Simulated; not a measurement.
Results of a calculation; reference values are marked as such.
Fm, 100 electrons, occupied as [Rn] 5f12 7s2 (the NIST ground configuration). Code: a radial shooting solver on a logarithmic mesh with Libxc functionals. Model: scalar-relativistic Kohn-Sham, PBE, spin-unpolarised, spherical densities, finite nucleus; Fermi nuclear charge, rms radius 5.89 fm (estimated from 0.836 A^(1/3) + 0.57 fm); hard spherical wall at 8 bohr.

Radial electron density D(r) = 4 pi r^2 rho(r):

| r (bohr) | D(r) (e/bohr) |
|---|---|
| 0.0007955 | 26.35 |
| 0.0009261 | 31.66 |
| 0.001078 | 37.86 |
| 0.001255 | 45.03 |
| 0.001461 | 53.21 |
| 0.001715 | 62.93 |
| 0.001996 | 73.18 |
| 0.002324 | 84.27 |
| 0.002705 | 95.96 |
| 0.003149 | 107.9 |
| 0.003696 | 120.1 |
| 0.004302 | 130.7 |
| 0.005009 | 139.4 |
| 0.005831 | 145.7 |
| 0.006843 | 148.8 |
| 0.007966 | 148.1 |
| 0.009274 | 144.2 |
| 0.0108 | 138.3 |
| 0.01257 | 132.4 |
| 0.01475 | 129.0 |
| 0.01717 | 131.4 |
| 0.01999 | 140.9 |
| 0.02327 | 157.2 |
| 0.02709 | 176.9 |
| 0.03179 | 194.6 |
| 0.03701 | 201.7 |
| 0.04309 | 196.1 |
| 0.05016 | 180.6 |
| 0.05839 | 164.9 |
| 0.06852 | 160.2 |
| 0.07977 | 171.6 |
| 0.09287 | 189.7 |
| 0.1081 | 197.2 |
| 0.1259 | 182.4 |
| 0.1477 | 151.0 |
| 0.1719 | 129.1 |
| 0.2002 | 129.9 |
| 0.233 | 143.6 |
| 0.2713 | 145.5 |
| 0.3184 | 121.1 |
| 0.3706 | 85.85 |
| 0.4315 | 60.53 |
| 0.5023 | 52.33 |
| 0.5848 | 51.90 |
| 0.6862 | 47.94 |
| 0.7989 | 39.16 |
| 0.93 | 29.69 |
| 1.083 | 22.34 |
| 1.271 | 16.61 |
| 1.479 | 12.00 |
| 1.722 | 7.970 |
| 2.005 | 4.836 |
| 2.334 | 2.793 |
| 2.739 | 1.632 |
| 3.188 | 1.091 |
| 3.712 | 0.7787 |
| 4.321 | 0.5287 |
| 5.03 | 0.3068 |
| 5.903 | 0.1306 |
| 6.872 | 0.03266 |

D(r) has 5 maxima, at r = 0.00718, 0.0373, 0.106, 0.254, 0.557 bohr, and minima at 0.0151, 0.0658, 0.185, 0.535 bohr, inside which lie 1.82, 10.68, 30.34, 64.12 electrons.

Cost: the run behind this needed 0.25 s on one thread (processor not recorded).
